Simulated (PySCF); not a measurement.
**How methods differ on the ionisation energy of Rn²⁺**

Rn²⁺ [Xe] 4f14 5d10 6s2 6p4 [6p1/2^2 6p3/2^2, M_J = 2] → Rn³⁺ [Xe] 4f14 5d10 6s2 6p3 [6p1/2^2 6p3/2^1, M_J = 3/2], as a difference of total energies. Calculation: PySCF 2.14, in x2c-TZVPall-2c; the two-component X2C-1e Hamiltonian. Correlated levels: [Kr] 4d10 4f14 frozen; the 24 highest virtual spinors dropped. "Screened" scales the spin-orbit matrix elements by Boettger's factors to mimic the two-electron term; Breit and QED terms are absent.

Order these methods by the ionisation energy they give, lowest first.
A. GMP2 (screened spin-orbit)
B. GMP2 (spin-free)
C. GHF (screened spin-orbit)
D. GHF (spin-free)

D (27.372 eV), C (27.649 eV), B (28.305 eV), A (28.345 eV).

The spin-free rows relax to the high-spin LS determinant and lack the spin-orbit shift.

Errors of the correlated levels include the incompleteness of this basis and the frozen core.

The labels give the starting determinants; with spin-orbit coupling the two ends relaxed to ⟨J²⟩ = 6.03, ⟨L²⟩ = 3.14, ⟨S²⟩ = 1.82 and ⟨J²⟩ = 3.76, ⟨L²⟩ = 1.71, ⟨S²⟩ = 2.40.

For comparison: 29.4 ± 1 eV (semi-empirical (NIST evaluation); NIST Atomic Spectra Database, ionization energies).
